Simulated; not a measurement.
All-electron atom: the antimony ion Sb2+ in [Kr] 4d10 5s1 5p1 6s1 (not the ground configuration).

All-electron calculation, Dirac Kohn-Sham, LDA (Slater exchange, Perdew-Wang correlation), spin-unpolarised, spherical densities, finite nucleus; open shells fill j = l - 1/2 first; Fermi nuclear charge, rms radius 4.6802 fm. Program: a radial shooting solver on a logarithmic mesh with Libxc functionals.

Energy parts (Ry):
part                        energy
total                 -12952.35284
kinetic                13663.56907
electron-nucleus      -31377.21708
Hartree                 5089.87314
exchange-correlation    -328.57797

Orbitals (lengths in bohr, moments of r in powers of bohr; <r^-3> diverges for s and p1/2):
orbital  occ.  eigenvalue (Ry)  <r^-3>     <r^2>      <r^4>
1s1/2       2        -2224.999       -  0.001096  3.135e-06
2s1/2       2        -340.0660       -   0.01770  0.0005404
2p1/2       2        -318.4473       -   0.01312  0.0003467
2p3/2       4        -299.9649    4592   0.01442  0.0004102
3s1/2       2        -68.07119       -    0.1252    0.02394
3p1/2       2        -59.21634       -    0.1199    0.02305
3p3/2       4        -55.80675   864.0    0.1284    0.02629
3d3/2       4        -40.10356   136.8    0.1094    0.02205
3d5/2       6        -39.39414   127.2    0.1118    0.02298
4s1/2       2        -12.67928       -    0.7070     0.7425
4p1/2       2         -9.67735       -    0.7895     0.9601
4p3/2       4         -9.03844   161.8    0.8463      1.104
4d3/2       4         -4.27642   18.43     1.208      2.556
4d5/2       6         -4.18306   16.96     1.238      2.688
5s1/2       1         -2.48265       -     4.612      31.47
5p1/2       1         -1.80143       -     6.164      57.62
5p3/2       0         -1.72646   19.07     6.581      65.51
6s1/2       1         -0.87918       -     22.67      710.3

The highest occupied level is 6s1/2 at -11.962 eV. The configuration is held as typed, so some empty levels lie below it. The density falls to 0.001 e/bohr^3 at r = 4.90 bohr.

Timing: the calculation behind this took 0.09 s on one thread (processor not recorded).
